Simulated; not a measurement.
Task: Spin polarisation of the 5f11 shell in Es. Start: [Rn] 5f(up 5.5, down 5.5) 7s2; electrons of 5f are moved from spin down to spin up, other shells keep equal spins. All-electron calculation, scalar-relativistic Kohn-Sham, PBE, spin-polarised, spherical densities, finite nucleus; Fermi nuclear charge, rms radius of each element as measured or else 0.836 A^(1/3) + 0.57 fm. Program: a radial shooting solver on a logarithmic mesh with Libxc functionals. Estimate the energy gained and the exchange splitting at a moment of 3 Bohr magnetons.

Result: At moment 3 the spin-polarisation energy is -1.266 eV and the 5f exchange splitting 1.688 eV, that is 0.563 eV per Bohr magneton; E = -I m^2/4 would give I = 0.563 eV.

Run times: two timed runs behind this took 0.35 s of wall time each, on one thread (processor not recorded).
